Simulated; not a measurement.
Isolated molecules relaxed with PBE0-D4/def2-TZVP; ΔE leaves out vibrations. CCSD(T)/CBS adds triple-zeta CCSD(T) − MP2 to the extrapolated MP2 energy (def2 sets, frozen cores). This one scheme is used for every species. Functionals use def2-TZVPP. HSE06 is defined as in plane-wave codes. Scalar relativity is left out up to krypton. Each species was taken in one conformer, which may not be the lowest.

Consider the ligand exchange at a Zn–O bond: `[SiH3][O][Zn][Cl]` + CH₃SH → `C[S][Zn][Cl]` + `O[SiH3]`.

Task: Is it downhill or uphill in electronic energy at CCSD(T)/CBS, and by how much? (An estimate is asked.)

Result: the program gave: Downhill: ΔE = -6.2 kcal/mol.

Task: What do these levels give: PBE-D4, r2SCANh-D4, HSE06-D4, BHLYP-D4, ωB97M-V, r2SCAN0, HSE06, MP2/def2-SVP, CCSD(T)/def2-SVP, CCSD(T)/def2-TZVPP, HF/def2-QZVPP, CCSD/CBS(def2)? (Estimate.)

Result: Computed: PBE-D4 -9.0, r2SCANh-D4 -7.6, HSE06-D4 -8.7, BHLYP-D4 -6.2, ωB97M-V -7.0, r2SCAN0 -7.6, HSE06 -8.5, MP2/def2-SVP -1.4, CCSD(T)/def2-SVP -1.0, CCSD(T)/def2-TZVPP -4.7, HF/def2-QZVPP -3.5, CCSD/CBS(def2) -5.8 kcal/mol.

Task: What do rigid-rotor, harmonic-oscillator terms from PBE0-D4/def2-TZVP frequencies (298.15 K, 1 bar) make of the CCSD(T)/CBS value? (Best estimate.)

Result: The calculation gave: ΔZPE = +1.4 kcal/mol, ΔH = -4.8 kcal/mol, ΔS = -9 J/(mol·K), ΔG = -4.2 kcal/mol. Modes under 50 cm⁻¹ make the entropy rough.

Largest T1 diagnostic among the species: 0.015.

Leaving LDA and LC-ωPBE aside and taking each functional with its dispersion term where it has one, the values, not all of them listed here, spread over 3.6 kcal/mol, from PBE-D4 to CAM-B3LYP-D4. At CCSD(T), def2-SVP lies +5.2 kcal/mol from the extrapolated value and def2-TZVPP +1.5 kcal/mol. From BLYP to BHLYP (50 % exact exchange), in def2-TZVPP and without D4, ΔE moves by +1.0 kcal/mol.

Wall times of runs on species here (6 to 7 atoms): CCSD(T)/def2-SVP single point (2 runs), 0.2 to 0.4 s each; BHLYP-D4/def2-TZVPP single point (4 runs), 0.4 to 3.2 s each; B3LYP-D4/def2-TZVPP single point (4 runs), 0.5 to 4.8 s each; CCSD(T)/def2-TZVPP single point (2 runs), 1.4 to 5.5 s each; wB97M-V/def2-TZVPP single point (4 runs), 1.1 to 11 s each; PBE0-D4/def2-TZVP vibrational analysis (4 runs), 7.5 to 87 s each. They ran on 2 to 4 threads of Arm Neoverse V1 or Intel Xeon 6975P-C (where recorded). Some hosts were shared, and the program was a development build.
